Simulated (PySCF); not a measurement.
Species: C₂H₈N₂Si.
Bonds: C1–C2, C2–N3, N3–Si4, Si4–N5, C1–N5. Hydrogens: H6, H7 on C1; H8, H9 on C2; H10 on N3; H11, H12 on Si4; H13 on N5.

Computed with PySCF at B3LYP/def2-SVPD, non-relativistic, on one gas-phase PBE0-D3(BJ)/def2-SVP geometry that isn't relaxed in the solvent. The solvent is an IEF-PCM continuum (Bondi radii, 1.10 Å for H, scaled by 1.2). The model holds no explicit solvent molecules, cavitation or dispersion.

Gas phase at B3LYP/def2-SVPD: HOMO -6.34 eV, LUMO 0.24 eV, dipole 0.81 D.

Problem. What does the continuum do to the energy, the frontier levels and the dipole at B3LYP/def2-SVPD in benzene and dimethylsulfoxide?

Solution. 
```csv
solvent,ε,E(solvent) − E(gas) (kJ/mol),polarisation term (kJ/mol),distortion of the solute (kJ/mol),HOMO (eV),LUMO (eV),dipole (D)
benzene,2.271,-6.62,-6.97,0.35,-6.30,0.30,0.93
dimethylsulfoxide,46.83,-15.48,-17.42,1.94,-6.31,0.33,1.07
```

The polarisation term is half the interaction of the solute with the surface charges that it induces; the rest is the cost of distorting the solute's density. The sum is the electrostatic part of solvation alone. From benzene to dimethylsulfoxide the lowering changes by a factor 2.34, Onsager's factor (ε − 1)/(2ε + 1) by 2.11 and ε itself by 20.6.

Problem. How does the static polarisability (B3LYP/def2-SVPD, frozen core, with the continuum's full static response) change?

Solution. 
```csv
medium,isotropic (au),principal values (au),⟨r²⟩ of the electrons (bohr²)
gas,65.0,"58.2, 62.3, 74.4",492.4
benzene,74.2,"67.3, 70.6, 84.7",492.2
dimethylsulfoxide,88.2,"82.4, 84.1, 98.2",491.9
```

The isotropic value in dimethylsulfoxide is 1.36 times the gas-phase one; no cavity-field correction is applied. ⟨r²⟩ is taken about the centre of nuclear charge.

The run took 15 s wall on one thread of an Arm Neoverse V1, no GPU, on a shared host, and the process peaked at 0.82 GiB of memory. This is the whole response run at B3LYP/def2-SVPD in dimethylsulfoxide, SCF included.
